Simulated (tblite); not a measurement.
Computed with GFN2-xTB (tblite): harmonic, unscaled wavenumbers at the GFN2-xTB geometry, gas phase. Against measured fundamentals such values can be off by several per cent, at times by over 20. Modes of hydrogen on silicon can be 10 to 20 % off. One conformer each. Thermal functions are those of the rigid rotor and harmonic oscillator, without mixing of conformers.

Task: Order these by their zero-point energy, highest first (kcal/mol).
A. `C=CCP1CCC(=O)CC1`
B. `C#C[Si@@]1(F)C=C(C)CC1`
C. `O=C1CCP(C2CC2)CC1`
D. `CO[C@@H]1CP(CC#C)[C@H]1C`
E. `N#C[C@H]1[C@@H]2CC[C@H]1C[C@@H](F)C2`
F. `CP1CC[SiH](F)CC1`

Result: E (121.8), C (119.9), A (118.8), D (117.2), F (99.6), B (85.6).

```
                              SMILES  atoms  mass (u)  symmetry number  modes under 300 cm⁻¹  ZPE (kcal/mol)  S translation (cal/(mol K))  S rotation  S vibration      S    Cp
N#C[C@H]1[C@@H]2CC[C@H]1C[C@@H](F)C2     23    153.10                1                     5           121.8                         41.0        29.6         22.1   92.7  38.6
                   O=C1CCP(C2CC2)CC1     23    156.07                1                     8           119.9                         41.1        30.1         31.2  102.3  41.9
                    C=CCP1CCC(=O)CC1     23    156.07                1                     8           118.8                         41.1        30.3         34.0  105.3  43.5
           C#CCP1C[C@@H](OC)[C@@H]1C     23    156.07                1                    10           117.2                         41.1        30.3         37.9  109.3  46.7
                    CP1CC[SiH](F)CC1     20    150.04                1                     8            99.6                         41.0        29.5         27.7   98.2  40.8
              C#C[Si@@]1(F)C=C(C)CC1     18    140.05                1                     9            85.6                         40.7        29.7         32.0  102.4  40.2
```

Entropies and Cp are for 298.15 K and 1 bar.

Timing: 4 of the runs behind this (GFN2-xTB harmonic vibrations; inputs of 18 to 23 atoms) took 0.92 to 2 s of wall time each, on one thread of various Arm Neoverse and Intel Xeon processors. The hosts were shared, so the times are rough.
